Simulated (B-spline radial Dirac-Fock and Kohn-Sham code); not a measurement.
Elastic scattering of 79.9 keV electrons by atomic meitnerium

The computed values come from a radial B-spline solver: relativistic (Dirac) partial waves in the static field of the Dirac-Fock atom with Furness-McCarthy exchange, without polarisation or absorption potentials.

```tsv
θ (°)	dσ/dΩ (a₀²/sr)	Sherman function
5	4.67	0.001
10	0.530	0.000
15	0.144	-0.003
20	0.0576	-0.008
25	0.0270	-0.010
30	0.0141	-0.001
35	0.00809	0.023
40	0.00497	0.061
45	0.00325	0.109
50	0.00225	0.158
55	0.00165	0.193
60	0.00127	0.204
65	0.00102	0.182
70	0.000857	0.127
75	0.000743	0.044
80	0.000661	-0.058
85	0.000602	-0.169
90	0.000557	-0.281
95	0.000524	-0.386
100	0.000498	-0.478
105	0.000479	-0.553
110	0.000465	-0.610
115	0.000454	-0.647
120	0.000447	-0.664
125	0.000441	-0.664
130	0.000438	-0.647
135	0.000436	-0.616
140	0.000435	-0.572
145	0.000435	-0.519
150	0.000436	-0.458
155	0.000437	-0.390
160	0.000437	-0.317
165	0.000438	-0.241
170	0.000439	-0.162
175	0.000439	-0.081
```

The total elastic cross section is 1.27 a₀², the first transport cross section 0.0124 a₀² and the second, weighted with (3/2) sin²θ, 0.0241 a₀². The mean deflection is ⟨1 − cos θ⟩ = 0.00974, and 0.23 % of the collisions scatter beyond 90°.

On this grid of angles the cross section has a minimum near 145°.

Phase shifts modulo π (rad) for κ = −1 to −5: -0.331, 1.094, 0.263, -0.274, -0.658.
